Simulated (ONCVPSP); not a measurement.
## Pseudopotential generation for palladium (Pd): ONCV, PBE, scalar-relativistic.

palladium, optimised norm-conserving Vanderbilt (ONCV), made with ONCVPSP 4.0.1 (PBE, scalar-relativistic). Core [Ar] 3d10, reference 4s2 4p6 4d10. Waves: 4s: rc 1.00 bohr, ncon 3, nbas 7, qcut 6.8 1/bohr, 3 projectors, debl 2.8 Ha; 4p: rc 1.70 bohr, ncon 4, nbas 8, qcut 6.8 1/bohr, 1 projector; 4d: rc 2.00 bohr, ncon 4, nbas 9, qcut 8.6 1/bohr, 3 projectors, debl 3.5 Ha; f scattering state at 0.27 Ha: rc 1.70 bohr, ncon 5, nbas 10, qcut 7.3 1/bohr, 1 projector. Local part: polynomial inside 0.75 bohr (lpopt 5, dvloc0 4 Ha). Core correction: polynomial model core, fcfact 0.35.

In the s channel the program set the typed energies aside and used -3.136, 0.250, 3.050 Ha.

All-electron outer shells of the reference configuration (PBE, scalar-relativistic, ld1.x):

```
shell  level (eV)  outermost node (bohr)  outermost maximum (bohr)
   4s      -85.33                   0.45                      0.85
   4p      -51.20                   0.46                      0.91
   4d       -4.05                   0.45                      1.10
```

Results:

```json
{
  "Cutoffs needed": "129 Ha and 216 Ha (the cutoffs (Ha) at which the residual kinetic energy of the hardest occupied pseudo-wave falls to 1 and 0.1 mHa per electron)",
  "Ghost test": "no bound ghost flagged; GHOST(+) flagged for s at 341.3 eV",
  "Configuration tests": "1 of 4 tests not solved or not reliable",
  "rms error of d²Exc/dni dnj": "2.63 mHa without and 0.66 mHa with the model core"
}
```

Generation and tests took about 5.3 s on one core of a shared server CPU.
